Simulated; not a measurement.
Au(CO)Me (C₂H₃AuO). The state is a singlet with charge 0. Geometry relaxed at PBE0-D4/def2-SVP.

```xyz
7

Au   -0.248    0.564   -0.009
C    -1.031    2.365   -0.034
O    -1.480    3.403   -0.048
C     0.571   -1.312    0.019
H     0.881   -1.622   -0.992
H    -0.153   -2.053    0.394
H     1.459   -1.345    0.671
```

In the def2 sets Au takes a core potential; there is no spin–orbit coupling.

(1) Estimate the harmonic wavenumbers at RKS PBE0-D4/def2-SVP (unscaled). Is this a minimum?

Results:

(1) 77, 77, 383, 396, 396, 572, 750, 750, 1218, 1427, 1427, 2251, 3046, 3148, 3148 cm⁻¹. Yes, no mode is imaginary beyond noise. Zero-point energy 114.0 kJ/mol. Run time 29 s (4 threads of Arm Neoverse V2 on a shared host).
